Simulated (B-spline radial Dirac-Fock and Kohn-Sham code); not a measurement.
ΔSCF core binding energies without Breit or QED terms, calculated with a radial finite-basis atomic code.

A sound run for seaborgium as Sg⁺ in the configuration [Rn] 5f14 6d3 7s2 (predicted ground configuration): The ground state converged in 11 iterations, with total energy -40723.47807 Ha, virial ratio 1.74210 and highest orbital energy -15.72 eV. ΔSCF binding energies: K (1s) 165981.0 eV, L3 (2p3/2) 24027.8 eV, M5 (3d5/2) 5320.5 eV.

A second run, with one unsound setting: The ground state had not converged after 2 iterations, with total energy -40722.68279 Ha, virial ratio 1.74517 and highest orbital energy -16.75 eV. ΔSCF binding energies: K (1s) 165975.5 eV, L3 (2p3/2) 24020.4 eV, M5 (3d5/2) 5310.4 eV (not all states converged, so these are not final).

```
iter   energy (Ha)        error
   1   -40717.92108477  6.86e+00
   2   -40722.68278912  4.06e-01
```

Q: Which fault fits the second run best?
A. functional not served
B. too few quadrature points
C. too few iterations
D. mesh too coarse

A: C. The input had maxit = 2: maxit ends the run before self-consistency.
